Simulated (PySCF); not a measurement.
C2H8N2Si2.
Geometry (PBE0-D3(BJ)/def2-SVP, Å), atoms numbered from 1 in this order:
```xyz
14
C2H8N2Si2 angstrom
N     -1.230    1.699   -1.850
C     -1.404    0.673   -1.339
C     -1.550   -0.585   -0.640
Si    -0.803   -0.473    1.127
Si     1.472    0.111    0.894
N      1.732    0.400   -0.795
H     -2.613   -0.870   -0.589
H     -1.007   -1.367   -1.195
H     -1.602    0.522    1.905
H     -0.986   -1.818    1.757
H      1.797    1.226    1.848
H      2.324   -1.054    1.286
H      1.178    1.111   -1.267
H      2.684    0.399   -1.147
```

The closed-shell ground state was solved at several levels (PySCF, density fitting, gas phase, non-relativistic).

| level | basis functions | HOMO (eV) | LUMO (eV) | gap (eV) | dipole (D) |
| --- | --- | --- | --- | --- | --- |
| CAM-B3LYP/def2-SVPD | 192 | -8.87 | 0.29 | 9.16 | 2.83 |
| KT2/pcSseg-2 | 342 | -6.26 | -1.72 | 4.54 | 2.78 |

(1) Estimate the row for PBE0/pcSseg-1, a basis of 156 functions; the other rows only guide the guess.

(2) Over all these levels, which gives the widest orbital gap and which the narrowest?

(3) How far do the dipole and the HOMO energy spread over the levels?

Results:

(1) HOMO -7.46 eV, LUMO -0.57 eV, gap 6.89 eV, dipole 2.75 D.

(2) CAM-B3LYP/def2-SVPD (range-separated hybrid) has the widest, 9.16 eV, and KT2/pcSseg-2 (GGA) the narrowest, 4.54 eV. Functional and basis both differ between the two, so the spread mixes both effects.

(3) The dipole runs from 2.75 to 2.83 D (mean 2.78 D) and the HOMO from -8.87 to -6.26 eV.

One conformer stands for the species.

Wall times with 14 atoms in the input: PBE0/pcSseg-1 NMR shielding, 23 s; KT2/pcSseg-2 NMR shielding, 82 s; TDDFT CAM-B3LYP/def2-SVPD, 2.3 min. They ran on one thread of Arm Neoverse V1. Each time covers all that its run computed. The hosts were shared with other jobs, which can slow a run.
